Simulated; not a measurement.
Single points on InH2(NCO) (CH2InNO).

```yaml
crystal:
  periodic: [false, false, false]
  atoms:
    - {symbol: In, position_ang: [0.698053, 1.216346, 0.004608]}
    - {symbol: H, position_ang: [2.391517, 0.980568, 0.053227]}
    - {symbol: H, position_ang: [-0.343286, 2.572672, -0.030155]}
    - {symbol: N, position_ang: [-0.332090, -0.551917, -0.022343]}
    - {symbol: C, position_ang: [-0.918543, -1.597305, -0.008312]}
    - {symbol: O, position_ang: [-1.495660, -2.620364, 0.002985]}
basis:
  gaussian: {orbitals: def2-TZVP, initial_orbitals: start.molden}
hamiltonian: {xc: r2scan, dispersion: d4}
scf: {omitted_lower_state_checks: [starts]}
output: {orbitals: {seedname: orbitals}}
```

The file start.molden holds the orbitals of an earlier run on this structure, at another level or in another basis.

```sh
$ dft run in.yaml --threads 4 --pin off --events-out ev --progress --plain --max-ram 3916MiB
```

Output, abridged:

```
Functional definition: r2SCAN
962 factors; their error is unknown
mean field evaluation 1: about -9781.9175 eV, gradient 4.7e0 eV
mean field evaluation 2: about -9781.9520 eV, gradient 4.0e-2 eV
mean field evaluation 4: about -9781.9504 eV, gradient 9.2e-5 eV
mean field -9781.95038202 eV, -359.4800460950 hartree, gradient 1.2e-5 eV, S^2 0.000000; 0 other end points of the search recorded, 0 dependent functions left out
reference -9781.95039717 eV, -359.4800466519 hartree; 22, 22 occupied and 133, 133 virtual orbitals, 962 factors
Total energy: -9781.97539054 eV, -359.4809651414 hartree
Checks for a lower state left out: starts
```

Run time 2 s (4 threads of Arm Neoverse V1 on a shared host).

The first input with `gaussian: {orbitals: def2-TZVPD, initial_orbitals: start.molden}` (abridged; 2.6 s):

```
Functional definition: r2SCAN
mean field -9781.97389286 eV, -359.4809101026 hartree, gradient 1.8e-5 eV, S^2 0.000000
Total energy: -9781.99890986 eV, -359.4818294602 hartree
Checks for a lower state left out: starts
```

First input, but with `gaussian: {orbitals: def2-TZVPD, initial_orbitals: start.molden}`, `hamiltonian: {xc: pbe0, dispersion: d4}` (abridged; 1.8 s):

```
Functional definition: PBE0
mean field -9777.19337577 eV, -359.3052293399 hartree, gradient 1.2e-5 eV, S^2 0.000000
Total energy: -9777.28364148 eV, -359.3085465436 hartree
Checks for a lower state left out: starts
```

First input, but with `hamiltonian: {xc: {name: BLYP}, dispersion: d4}` (abridged; 1.2 s):

```
Functional definition: BLYP
mean field -9780.42492983 eV, -359.4239867610 hartree, gradient 1.7e-5 eV, S^2 0.000000
Total energy: -9780.65800447 eV, -359.4325520961 hartree
Checks for a lower state left out: starts
```

As the first input, with `hamiltonian: {xc: pbe, dispersion: d4}` (abridged; 1 s):

```
Functional definition: PBE
mean field -9777.35430691 eV, -359.3111434500 hartree, gradient 1.4e-5 eV, S^2 0.000000
Total energy: -9777.46085857 eV, -359.3150591513 hartree
Checks for a lower state left out: starts
```

Geometry: PBE0-D4/def2-SVP.

In the def2 sets In takes a core potential; there is no spin–orbit coupling.
